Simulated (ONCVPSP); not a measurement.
# Building the ONCV potential for Re (Z = 75) (PBE, scalar-relativistic).

```
Element                 : Re (Z = 75)
Generator               : ONCVPSP 4.0.1
Type                    : optimised norm-conserving Vanderbilt (ONCV)
Functional              : PBE
Relativity              : scalar-relativistic
Frozen core             : [Xe]
Valence charge          : 21
Reference configuration : 4f13.5 5d5.5 6s2
Partial waves           : 6s: rc 2.55 bohr, ncon 4, nbas 8, qcut 2.5 1/bohr, 1 projector; p scattering state at 0.03 Ha: rc 2.65 bohr, ncon 4, nbas 9, qcut 3.6 1/bohr, 2 projectors, debl 0.5 Ha; 5d: rc 2.00 bohr, ncon 3, nbas 8, qcut 7.3 1/bohr, 2 projectors, debl 3.9 Ha; 4f: rc 0.90 bohr, ncon 5, nbas 10, qcut 17 1/bohr, 2 projectors, debl 2.9 Ha
Local potential         : polynomial inside 0.70 bohr (lpopt 5, dvloc0 0 Ha)
Core correction         : Teter function, fcfact 4.5, rcfact 1.75
```

In the p channel the program set the typed energies aside and used 0.050, 0.550 Ha.

All-electron outer shells of the reference configuration (PBE, scalar-relativistic, ld1.x):

| shell | level (eV) | outermost node (bohr) | outermost maximum (bohr) |
| --- | --- | --- | --- |
| 5p | -48.47 | 0.56 | 1.06 |
| 4f | -47.00 | – | 0.41 |
| 6s | -5.99 | 1.23 | 2.54 |
| 5d | -5.87 | 0.61 | 1.39 |

Calculated quality:

| Quantity | Value |
| --- | --- |
| Cutoffs needed | 274 Ha and 515 Ha (the cutoffs (Ha) at which the residual kinetic energy of the hardest occupied pseudo-wave falls to 1 and 0.1 mHa per electron) |
| Ghost test | ghosts flagged at negative energy: s at -905.8 eV, s at -198.1 eV, p at -48.2 eV, p at -32.2 eV; GHOST(+) flagged for d at 252.3 eV, p at 446.1 eV; a true bound ghost makes a file unfit for plane-wave use |
| Largest excitation error | -914 meV (all-electron minus pseudo) for 4f14 5d5 6s0, out of 4 test configurations |
| rms error of d²Exc/dni dnj | 9.57 mHa without and 8.39 mHa with the model core |

Generation and tests took about 5.7 s on one core of a shared server CPU.
